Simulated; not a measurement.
Values are calculated unless marked as measured or tabulated.
Am+, configuration [Rn] 5f7 7s1. Code: a radial shooting solver on a logarithmic mesh with Libxc functionals. Model: non-relativistic Kohn-Sham, exchange-only LDA, spin-polarised, spherical densities, point nucleus; open shells are filled with parallel spins first (spin-orbit coupling, left out, can overturn this in heavy ions); relativity is left out, which matters for an element this heavy.

Normalised radial functions P(r) = r R(r), r in bohr:

| r | 6p down |
|---|---|
| 0.0006209 | 0.0003 |
| 0.0007287 | 0.0004 |
| 0.000862 | 0.0006 |
| 0.001012 | 0.0008 |
| 0.001187 | 0.0011 |
| 0.001393 | 0.0015 |
| 0.001648 | 0.0020 |
| 0.001934 | 0.0028 |
| 0.002269 | 0.0038 |
| 0.002663 | 0.0051 |
| 0.00315 | 0.0070 |
| 0.003697 | 0.0093 |
| 0.004338 | 0.0125 |
| 0.005091 | 0.0165 |
| 0.006022 | 0.0221 |
| 0.007067 | 0.0289 |
| 0.008294 | 0.0375 |
| 0.009733 | 0.0481 |
| 0.01151 | 0.0616 |
| 0.01351 | 0.0766 |
| 0.01586 | 0.0934 |
| 0.01861 | 0.1113 |
| 0.02183 | 0.1287 |
| 0.02583 | 0.1439 |
| 0.03031 | 0.1520 |
| 0.03557 | 0.1497 |
| 0.04174 | 0.1326 |
| 0.04938 | 0.0950 |
| 0.05794 | 0.0392 |
| 0.068 | -0.0325 |
| 0.0798 | -0.1100 |
| 0.09439 | -0.1794 |
| 0.1108 | -0.2116 |
| 0.13 | -0.1909 |
| 0.1525 | -0.1085 |
| 0.1805 | 0.0311 |
| 0.2118 | 0.1766 |
| 0.2485 | 0.2792 |
| 0.2916 | 0.2875 |
| 0.345 | 0.1694 |
| 0.4048 | -0.0379 |
| 0.4751 | -0.2647 |
| 0.5575 | -0.4171 |
| 0.6542 | -0.4197 |
| 0.7739 | -0.2396 |
| 0.9082 | 0.0584 |
| 1.066 | 0.3904 |
| 1.251 | 0.6663 |
| 1.48 | 0.8305 |
| 1.736 | 0.8502 |
| 2.038 | 0.7582 |
| 2.391 | 0.5983 |
| 2.828 | 0.4101 |
| 3.319 | 0.2516 |
| 3.895 | 0.1347 |
| 4.571 | 0.0621 |
| 5.407 | 0.0230 |
| 6.345 | 0.0073 |
| 7.446 | 0.0019 |
| 8.738 | 0.0004 |
| 10.34 | 0.0000 |
| 12.13 | 0.0000 |
| 14.24 | 0.0000 |

6p down: eigenvalue -24.121 eV, 4 radial nodes at r = 0.0634, 0.174, 0.394, 0.883 bohr, <r> = 1.88 bohr, 90 % of the charge inside 2.73 bohr.

Timing: the calculation behind this took 0.26 s on one thread (processor not recorded).
